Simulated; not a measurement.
All-electron atom: Co20+ in 2s2 2p5 (not the ground configuration).

All-electron calculation, scalar-relativistic Kohn-Sham, PBEsol, spin-polarised, spherical densities, point nucleus; open shells are filled with parallel spins first. Program: a radial shooting solver on a logarithmic mesh with Libxc functionals.

Energy parts (hartree):
total: -554.54670
kinetic: 559.51482
electron-nucleus: -1198.71895
Hartree: 105.71249
exchange-correlation: -21.05506

Orbitals (lengths in bohr, moments of r in powers of bohr; <r^-3> diverges for s and p1/2):
orbital  occ.  eigenvalue (hartree)  <r^-3>
2s up       1             -67.28562       -
2s down     1             -67.00782       -
2p up       3             -64.35660   721.2
2p down     2             -63.97581   716.6

The highest occupied level is 2p down at -1740.9 eV. Spin moment in Bohr magnetons: 1.

Timing: the run behind this took 0.06 s (wall time) on one thread (processor not recorded).
